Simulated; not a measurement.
Dispersion coefficients C6 (hartree bohr^6) between ground-configuration atoms and ions, from the Casimir-Polder integral (3/pi) of alpha_A(iw) alpha_B(iw). Calculated with a radial shooting solver on a logarithmic mesh with Libxc functionals: scalar-relativistic Kohn-Sham, LDA (Slater exchange, VWN5 correlation), spin-polarised, spherical densities, finite nucleus; open shells are filled with parallel spins first (spin-orbit coupling, left out, can overturn this in heavy ions); Fermi nuclear charge, rms radius of each element as measured or else 0.836 A^(1/3) + 0.57 fm. Response by self-consistent Sternheimer equations with the Hartree and adiabatic LDA kernel, the relativistic mass of each level held fixed and spin-orbit coupling left out. For heavy and open-shell atoms this level of theory can miss by tens of per cent.

| C6 | Be2+ | F+ | Ne | Th+ | In2+ | O+ | Pd |
|---|---|---|---|---|---|---|---|
| Be2+ | 0.01252 |  |  |  |  |  |  |
| F+ | 0.1773 | 3.535 |  |  |  |  |  |
| Ne | 0.2464 | 5.098 | 7.403 |  |  |  |  |
| Th+ | 1.908 | 50.02 | 76.29 | 1158 |  |  |  |
| In2+ | 0.6342 | 14.03 | 20.73 | 249.0 | 61.51 |  |  |
| O+ | 0.2005 | 4.261 | 6.205 | 65.02 | 17.48 | 5.211 |  |
| Pd | 1.024 | 24.73 | 37.05 | 492.6 | 114.3 | 31.40 | 218.6 |

Static polarisabilities (bohr^3): Be2+ ([He]) 0.05663, F+ ([He] 2s2 2p4) 1.888, Ne ([Ne]) 3.055, Th+ ([Rn] 6d1 7s2) 81.90, In2+ ([Kr] 4d10 5s1) 12.71, O+ ([He] 2s2 2p3) 2.641, Pd ([Kr] 4d10) 30.04. The combination rule 2 Ca Cb / ((alpha_b/alpha_a) Ca + (alpha_a/alpha_b) Cb) gives 5.084 for F+-Ne, against 5.098 from the integral.

Cost: 7 timed runs behind this needed 0.08 to 1.9 s of wall time each (median 0.24 s), on one thread (processor not recorded).
